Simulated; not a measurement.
Charge is removed step by step from the 2p3/2 level of O+, starting from [He] 2s2 2p(1/2: 2, 3/2: 1). Level of theory: Dirac Kohn-Sham, BLYP, spin-unpolarised, spherical densities, point nucleus (a radial shooting solver on a logarithmic mesh with Libxc functionals). At the starting occupation the eigenvalue is -24.432 eV. Estimate the energy to remove one whole electron from this level, the eigenvalue at the end, and how far E(n) bends from a straight line.

Answer. Delta-SCF 33.581 eV; final eigenvalue -43.252 eV; the deviation from the straight line is -2.354 eV at 0.5 electron removed, the largest on the grid computed. Slater's transition state (half an electron removed) gives 33.451 eV. Integrating minus the eigenvalue over the occupation (Janak's theorem) gives 33.581 eV. The mean slope of the eigenvalue, de/dn, is 18.8 eV per electron. Ionisation energy of O+ in the NIST Atomic Spectra Database: 35.121 eV (measured).

Beside tabulated values, note that spin-unpolarised runs miss the spin-polarisation part of the exchange energy of open shells.

Timing: 5 timed runs behind this took 0.03 s of wall time each, on one thread (processor not recorded).
